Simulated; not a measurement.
Reactions of BH6NOSi, SMILES `BN[SiH2]O`.

Program: an electronic-structure code. Geometries: PBE0-D4/def2-TZVP. ΔE: electronic, gas phase. CCSD(T)/CBS adds triple-zeta CCSD(T) − MP2 to the extrapolated MP2 energy (def2 sets, frozen cores). This one scheme is used for every species, atoms too. Open shells (•) are unrestricted, without spin–orbit coupling. Spin–orbit coupling would lower the free atoms: a little for B, O, Si. def2 core potentials past Kr. Bonds to Sn are less sure, by a few kJ/mol each and by 10 to 20 or more in all where they break to atoms, as the def2 sets lack core-valence functions. One conformer a species, not always the lowest. Close contacts that the SMILES don't draw, and that count in the energies: Cl···B 2.09 Å in `BC(C)(C)Cl`.

(1) Order these by ΔE at CCSD(T)/CBS, lowest first. (An estimate is asked.)
A. `BN[SiH2]O` + H–F → `BN[SiH2]F` + H₂O
B. `BN[SiH2]O` → B• + 6 H• + N• + O• + Si•
C. `BN[SiH2]O` + `[AlH2][S]BS` → `BSBS` + `O[SiH2][NH][AlH2]`
D. `BN[SiH2]O` + `CC(C)(C)Cl` → `BC(C)(C)Cl` + `CN[SiH2]O`
E. `BN[SiH2]O` + `[CH3][SnH2][Cl]` → `O[SiH2][SnH2][Cl]` + `BNC`
F. `BN[SiH2]O` + `O[Si](F)(Cl)Cl` → `O[SiH2]O[Si](F)(Cl)Cl` + `BN`
G. `BN[SiH2]O` → `OBN[SiH3]`
H. `BN[SiH2]O` → `B[NH]`• + `O[SiH2]`•

Largest T1 diagnostic: 0.030, for `B[NH]`•, so its coupled-cluster energy is less sure.

Answers

(1) F (-0.75 eV), A (-0.44 eV), G (-0.15 eV), C (+0.60 eV), E (+1.02 eV), D (+1.84 eV), H (+5.29 eV), B (+37.52 eV).

Wall times of runs on species here (2 to 14 atoms): PBE0-D4/def2-TZVP relaxation (19 runs), 0.76 to 86 s each on 2 to 4 threads, plus one NVIDIA H100 GPU for one of the runs; PBE0-D4/def2-TZVP vibrational analysis (16 runs), 0.8 s to 2.4 min each on 2 to 4 threads. They ran on various AMD EPYC, Arm Neoverse and Intel Xeon processors (where recorded). Some hosts and some GPUs were shared with other jobs. The program was a development build.
